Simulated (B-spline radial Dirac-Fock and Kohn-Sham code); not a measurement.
## Atomic thorium: differential elastic cross section for positrons at 11.5 keV

The computed values come from a B-spline atomic structure program: relativistic (Dirac) partial waves in the static field of the Dirac-Fock atom, without polarisation or absorption potentials.

The run's input, task.json:

```json
{"items": [{
  "Z": 90,
  "q": 0,
  "cfg": [[1, 0, 2], [2, 0, 2], [2, 1, 6], [3, 0, 2], [3, 1, 6], [3, 2, 10], [4, 0, 2], [4, 1, 6], [4, 2, 10], [4, 3, 14], [5, 0, 2], [5, 1, 6], [5, 2, 10], [6, 0, 2], [6, 1, 6], [6, 2, 2], [7, 0, 2]],
  "A": 232,
  "rrms": 5.7848,
  "do": "elastic",
  "energies": [[11500.0, 1]],
  "theta": [0, 10, 20, 30, 40, 50, 60, 70, 80, 90, 100, 110, 120, 130, 140, 150, 160, 170, 180]
}]}
```

Run with: `python xray2_run.py task.json out`

```
θ (°)  dσ/dΩ (Å²/sr)
    0            269
   10          0.878
   20          0.109
   30         0.0311
   40         0.0130
   50        0.00659
   60        0.00375
   70        0.00234
   80        0.00157
   90        0.00112
  100       0.000841
  110       0.000661
  120       0.000541
  130       0.000460
  140       0.000403
  150       0.000365
  160       0.000340
  170       0.000326
  180       0.000322
```

The total elastic cross section is 1.20 Å², the first transport cross section 0.0228 Å² and the second, weighted with (3/2) sin²θ, 0.0489 Å². The mean deflection is ⟨1 − cos θ⟩ = 0.0190, and 0.31 % of the collisions scatter beyond 90°.
